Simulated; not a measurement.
Po VI, 79 electrons, occupied as [Xe] 4f14 5d10 6s1.

All-electron calculation, non-relativistic Kohn-Sham, SCAN, spin-unpolarised, spherical densities, point nucleus; meta-GGA in the generalised Kohn-Sham scheme; relativity is left out, which matters for an element this heavy. Program: a radial shooting solver on a logarithmic mesh with Libxc functionals.

Energy parts (hartree):
| part | energy |
|---|---|
| total | -20676.6496 |
| kinetic | 20672.1509 |
| electron-nucleus | -49015.5681 |
| Hartree | 8043.7157 |
| exchange-correlation | -376.9482 |

Orbitals (lengths in bohr, moments of r in powers of bohr; r(max) is where P^2 peaks):
| orbital | occ. | eigenvalue (hartree) | <r^4> | r(max) | <r^2> | <r> |
|---|---|---|---|---|---|---|
| 1s | 2 | -3058.227 | 4.739e-07 | 0.01196 | 0.0004337 | 0.01802 |
| 2s | 2 | -520.9103 | 0.00007531 | 0.06481 | 0.006704 | 0.07564 |
| 2p | 6 | -502.0338 | 0.00004699 | 0.05028 | 0.004939 | 0.06389 |
| 3s | 2 | -127.6145 | 0.002500 | 0.1762 | 0.04101 | 0.1897 |
| 3p | 6 | -118.5116 | 0.002198 | 0.1656 | 0.03767 | 0.1806 |
| 3d | 10 | -101.5687 | 0.001444 | 0.1300 | 0.02886 | 0.1573 |
| 4s | 2 | -30.87724 | 0.05224 | 0.3896 | 0.1912 | 0.4122 |
| 4p | 6 | -26.81107 | 0.05542 | 0.3878 | 0.1946 | 0.4144 |
| 4d | 10 | -19.33177 | 0.06240 | 0.3783 | 0.2002 | 0.4171 |
| 4f | 14 | -9.22065 | 0.08225 | 0.3309 | 0.2092 | 0.4201 |
| 5s | 2 | -7.09849 | 1.172 | 0.8391 | 0.9086 | 0.9019 |
| 5p | 6 | -5.68223 | 1.542 | 0.8772 | 1.030 | 0.9579 |
| 5d | 10 | -3.32562 | 3.314 | 0.9857 | 1.458 | 1.131 |
| 6s | 1 | -2.14198 | 28.49 | 1.876 | 4.528 | 2.021 |

The highest occupied level is 6s at -58.286 eV. The electron density at the nucleus is 4.264e+05 e/bohr^3.

The calculation behind this took 0.14 s (wall time) on one thread (processor not recorded).
